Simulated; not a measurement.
Consider the substitution at a C–C bond: `FCc1ccccc1` + `NN` → `NNc1ccccc1` + `CF`.

Calculated with an electronic-structure code (gas phase, PBE0-D4/def2-TZVP geometries, no zero-point term in ΔE). CCSD(T)/CBS is the MP2 limit (def2-TZVPP, def2-QZVPP) plus CCSD(T) − MP2 in def2-TZVPP, frozen cores. This one scheme is used for every species. One conformer a species, not always the lowest.

```tsv
species	SCS-MP2/def2-QZVPP energy (Eh)
`FCc1ccccc1`	-370.17988
`NN`	-111.70723
`NNc1ccccc1`	-342.30697
`CF`	-139.57852
```

**Question.** Work out ΔE.

**Answer.** ΔE = (-342.30697) + (-139.57852) − (-370.17988) − (-111.70723) = 0.00162 Eh = +0.04 eV. CCSD(T)/CBS gives +0.05 eV.

Largest T1 diagnostic among the species: 0.011.

From BLYP to BHLYP (50 % exact exchange), in def2-TZVPP and without D4, ΔE moves by +0.06 eV. At CCSD(T), def2-SVP lies −0.11 eV from the extrapolated value and def2-TZVPP −0.01 eV. Leaving LDA and LC-ωPBE aside and taking each functional with its dispersion term where it has one, the values, not all of them listed here, spread over 0.12 eV, from revPBE-D4 to ωB97M-V. LDA lies −0.10 eV from PBE without D4.

Wall times of runs on species here (5 to 16 atoms): revPBE-D4/def2-TZVPP single point (4 runs), 0.55 to 4.7 s each; PBE0-D4/def2-TZVP vibrational analysis (4 runs), 7.5 s to 10 min each. They ran on 2 to 4 threads of Arm Neoverse V1 (where recorded). Some hosts were shared, so the times are rough. The program was a development build.
